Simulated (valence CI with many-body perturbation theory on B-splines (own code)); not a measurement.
## Forbidden lines of No⁸⁸⁺

Calculated by valence CI with perturbative core correlation (CI+MBPT): four valence electrons over a frozen Dirac-Fock core [Ne], radial functions for each j: 11 s, 11 p, 9 d, 7 f, 5 g, 2 h, 1 i, with the one-electron correlation potential Σ1 (screened to all orders), the two-electron term Σ2, the three-electron term Σ3, Breit, model QED; selected single and double excitations, second order for the rest (own B-spline code, finite nucleus).

The last digits are not significant, and no measured levels were compared; by estimate large intervals hold to a few tenths of a per cent, small ones and those within an open d or f shell to about a per cent.

Lines 1 to 21 of 21 in falling wavelength, among levels below 348.94 Ry, chosen from the decays that carry over 1 % of a level's rate. Wavelengths and rates use the calculated energies. Electric multipoles are in the length gauge, E1 and E2 with the static RPA response of the core. S is in atomic units (e²a₀⁴ for E2 and M2, e²a₀⁶ for E3), for M1 in squared Bohr magnetons. Weak lines are less certain than strong ones. Lines between different terms over intervals too small for the method are left out, as are lines whose strength nearly cancels.

Levels are named by their leading jj configuration (3d3/2^4 stands for four electrons in 3d with j = 3/2), which in mixed levels can hold well under half, so a name can repeat and another be missing. Letters in brackets count levels of one name in rising energy.

| λ vac (nm) | Upper | Lower | Type | A (s⁻¹) | S (a.u.) |
| --- | --- | --- | --- | --- | --- |
| 0.7252 | (3s 3p1/2 3p3/2 3d5/2) J=4 [a] | (3s 3p1/2^2 3d5/2) J=3 | M1 | 2.49e+10 | 3.17e+00 |
| 0.7148 | (3s 3p1/2 3p3/2 3d3/2) J=0 | (3s 3p1/2^2 3d3/2) J=1 | M1 | 2.56e+10 | 3.47e-01 |
| 0.7136 | (3s 3p1/2 3p3/2 3d3/2) J=1 [a] | (3s 3p1/2^2 3d3/2) J=1 | M1 | 2.41e+10 | 9.74e-01 |
| 0.7111 | (3s 3p1/2 3p3/2 3d5/2) J=5 | (3s 3p1/2^2 3d5/2) J=3 | E2 | 2.44e+09 | 4.36e-04 |
| 0.7055 | (3s^2 3p3/2 3d5/2) J=4 | (3s^2 3p1/2 3d5/2) J=3 | M1 | 2.38e+10 | 2.79e+00 |
| 0.7055 | (3s^2 3p3/2 3d5/2) J=4 | (3s^2 3p1/2 3d5/2) J=3 | E2 | 1.05e+09 | 1.47e-04 |
| 0.7042 | (3s 3p1/2 3p3/2 3d3/2) J=4 | (3s 3p1/2^2 3d3/2) J=2 | E2 | 2.73e+09 | 3.80e-04 |
| 0.7038 | (3s^2 3p3/2 3d5/2) J=4 | (3s^2 3p1/2 3d5/2) J=2 | E2 | 1.93e+09 | 2.69e-04 |
| 0.7005 | (3s^2 3p1/2 3p3/2) J=1 | (3s^2 3p1/2^2) J=0 | M1 | 3.12e+10 | 1.19e+00 |
| 0.6973 | (3s^2 3p3/2 3d5/2) J=2 | (3s^2 3p1/2 3d5/2) J=2 | M1 | 1.85e+10 | 1.16e+00 |
| 0.6956 | (3s^2 3p1/2 3p3/2) J=2 | (3s^2 3p1/2^2) J=0 | E2 | 2.61e+09 | 1.89e-04 |
| 0.6952 | (3s^2 3p3/2^2) J=2 | (3s^2 3p1/2 3p3/2) J=2 | M1 | 2.38e+10 | 1.48e+00 |
| 0.6952 | (3s^2 3p3/2^2) J=2 | (3s^2 3p1/2 3p3/2) J=2 | E2 | 4.59e+09 | 3.33e-04 |
| 0.6904 | (3s^2 3p3/2^2) J=2 | (3s^2 3p1/2 3p3/2) J=1 | M1 | 2.39e+10 | 1.46e+00 |
| 0.6904 | (3s^2 3p3/2^2) J=2 | (3s^2 3p1/2 3p3/2) J=1 | E2 | 2.00e+09 | 1.40e-04 |
| 0.6835 | (3s^2 3p3/2^2) J=0 | (3s^2 3p1/2 3p3/2) J=2 | E2 | 7.00e+09 | 9.32e-05 |
| 0.6799 | (3s^2 3p3/2 3d5/2) J=1 | (3s^2 3p1/2 3d5/2) J=2 | M1 | 2.43e+10 | 8.51e-01 |
| 0.6789 | (3s^2 3p3/2^2) J=0 | (3s^2 3p1/2 3p3/2) J=1 | M1 | 4.96e+10 | 5.76e-01 |
| 0.5183 | (3s 3p1/2 3p3/2 3d3/2) J=4 | (3s^2 3p1/2 3p3/2) J=2 | E2 | 7.53e+09 | 2.26e-04 |
| 0.5136 | (3s 3p1/2^2 3d3/2) J=2 | (3s^2 3p1/2^2) J=0 | E2 | 9.59e+09 | 1.53e-04 |
| 0.4421 | (3s 3p1/2^2 3d5/2) J=2 | (3s^2 3p1/2^2) J=0 | E2 | 3.48e+10 | 2.63e-04 |

Cost: the calculation behind this needed 3.2 min of wall time on one thread of Intel Xeon Platinum 8488C (Sapphire Rapids). The host was shared with other jobs, which can slow a run.
